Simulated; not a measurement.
# CHCl$_{3}$ ··· C$_{3}$H$_{9}$Al

The pair of CHCl$_{3}$ (SMILES ClC(Cl)Cl, atoms 1–5) and C$_{3}$H$_{9}$Al (SMILES C[Al](C)C, atoms 6–18), both closed shells, in one local arrangement (a lower one may exist), relaxed at PBE0-D4/def2-TZVP:

Cl1  (1.074, 0.132, -4.158)
C2  (0.143, 0.044, -2.679)
Cl3  (0.838, 1.143, -1.458)
Cl4  (-1.548, 0.400, -2.944)
H5  (0.226, -0.956, -2.266)
C6  (1.577, 0.669, 1.838)
Al7  (-0.006, 0.038, 0.862)
C8  (-0.022, -1.810, 0.173)
C9  (-1.706, 1.002, 1.028)
H10  (2.509, 0.242, 1.457)
H11  (1.505, 0.383, 2.894)
H12  (1.675, 1.759, 1.821)
H13  (0.919, -2.112, -0.300)
H14  (-0.845, -2.022, -0.518)
H15  (-0.161, -2.494, 1.020)
H16  (-1.570, 2.087, 1.057)
H17  (-2.210, 0.723, 1.961)
H18  (-2.400, 0.773, 0.213)
(Å)

Program: an electronic-structure code. Basis: def2-TZVPPD, with def2-QZVPPD for the basis limit. Cores are frozen in the correlated methods. B3LYP uses VWN-RPA correlation. Extrapolation: Hartree–Fock as exp(−7.88 √X), correlation as X^−2.97. Interaction energies count from these two fragments, frozen as in the pair, with the counterpoise correction; negative means bound.

Task: What is the interaction energy by CCSD(T) at an estimated basis limit (MP2 extrapolated from triple and quadruple zeta, plus CCSD(T) − MP2 in triple zeta)? (An estimate is asked for; the value comes from the calculation.)

Result: The calculation gives: -8.00 kcal/mol. Hartree–Fock alone gives 0.11 kcal/mol at the basis limit, so without correlation the pair would not bind at this distance. It counts from the two fragments frozen as in the pair.

The same quantity by other methods in triple zeta, and each one's difference from that estimate:
| method | E_int (kcal/mol) | difference |
| --- | --- | --- |
| PBE-D4 | -8.11 | -0.11 |
| revPBE-D4 | -7.84 | 0.16 |
| BLYP-D4 | -7.18 | 0.83 |
| r2SCAN-D4 | -8.33 | -0.33 |
| B97M-V | -7.38 | 0.62 |
| PBE0-D4 | -8.26 | -0.26 |
| B3LYP-D4 | -7.56 | 0.44 |
| HSE06-D4 | -8.11 | -0.11 |
| wB97X-V | -7.84 | 0.16 |
| wB97M-V | -8.39 | -0.39 |
| B2PLYP | -4.08 | 3.92 |
| HF | 0.23 | 8.23 |
| MP2 | -7.66 | 0.34 |
| CCSD | -5.75 | 2.26 |
| CCSD(T) | -6.92 | 1.08 |
Differences are method less estimate.

Task: Which atoms make the shortest contact between the fragments?

Result: H5 and H14, 2.31 Å apart.

Energy to bend the free fragments (PBE0-D4 minima) into their shapes in the pair, CCSD(T)/def2-TZVPPD: CHCl$_{3}$ 0.19 kcal/mol; C$_{3}$H$_{9}$Al 0.95 kcal/mol. This must be added to the interaction energy to get the binding energy from relaxed fragments.

Basis-set superposition shift (counterpoise-corrected less uncorrected): CCSD(T) 2.07; MP2 1.98; HF 0.23; PBE0-D4 0.25; wB97M-V 0.23 kcal/mol.

The T1 diagnostic stays at or below 0.010.

For scale, one of the runs: CCSD(T)/def2-TZVPPD, 519 basis functions (an equivalent command: `dft run in.yaml --threads 4 --backend cuda`). The run took 3.7 min on 4 CPU threads and a share of one NVIDIA H100 (shared host), with 3 GiB of host memory at its peak.
